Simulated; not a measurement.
Reactions of `O=C(O)C[SiH2]F`.

Isolated molecules relaxed with PBE0-D4/def2-TZVP; ΔE leaves out vibrations. CCSD(T)/CBS adds triple-zeta CCSD(T) − MP2 to the extrapolated MP2 energy (def2 sets, frozen cores). This one scheme is used for every species. DFT in def2-TZVPP. For Ge outer-core shells are correlated without core-valence functions, which leaves a few kJ/mol of doubt a bond. Scalar relativity is left out up to krypton. One conformer a species, not always the lowest.

```
                                                                         reaction  CCSD(T)/CBS(def2) (kcal/mol)
                  `O=C(O)C[SiH2]F` + `CN[SiH3]` → `CN([SiH3])[SiH2]F` + `CC(=O)O`                         -19.5
`O=C(O)C[SiH2]F` + `[SiH3]C[CH2][GeH3]` → `F[SiH2]CC[SiH3]` + `O=C(O)[CH2][GeH3]`                             ?
                    `O=C(O)C[SiH2]F` + `BB[SiH3]` → `O=C(O)C[SiH3]` + `FBB[SiH3]`                           4.5
`O=C(O)C[SiH2]F` + `F[SiH2][CH2][GeH3]` → `F[SiH2]C[SiH2]F` + `O=C(O)[CH2][GeH3]`                          -1.3
                    `O=C(O)C[SiH2]F` + `B[SiH2]O` → `B[SiH2]O[SiH2]F` + `CC(=O)O`                         -31.7
                                    `O=C(O)C[SiH2]F` + H₂ → `CC(=O)O` + `F[SiH3]`                             ?
                    `O=C(O)C[SiH2]F` + `COB(F)OC` → `COB(F)[SiH2]F` + `COCC(=O)O`                          58.3
```

(1) Fill in the missing values. (Estimate.)

Largest T1 diagnostic: 0.015, for `BB[SiH3]`.

Results:

(1) Computed: `O=C(O)C[SiH2]F` + `[SiH3]C[CH2][GeH3]` → `F[SiH2]CC[SiH3]` + `O=C(O)[CH2][GeH3]`: +0.2 kcal/mol; `O=C(O)C[SiH2]F` + H₂ → `CC(=O)O` + `F[SiH3]`: -4.1 kcal/mol.

Wall-clock times of runs on species here (2 to 14 atoms): PBE0-D4/def2-TZVPP single point (19 runs), 0.05 to 6 s each on 2 to 4 threads, plus one NVIDIA H100 GPU for one of the runs; CCSD(T)/def2-TZVPP single point (19 runs), 0.1 s to 8 min each on 2 to 4 threads, plus one NVIDIA H100 GPU for one of the runs. They ran on various AMD EPYC, Arm Neoverse and Intel Xeon processors (where recorded). Some hosts and some GPUs were shared with other jobs. The program was a development build.
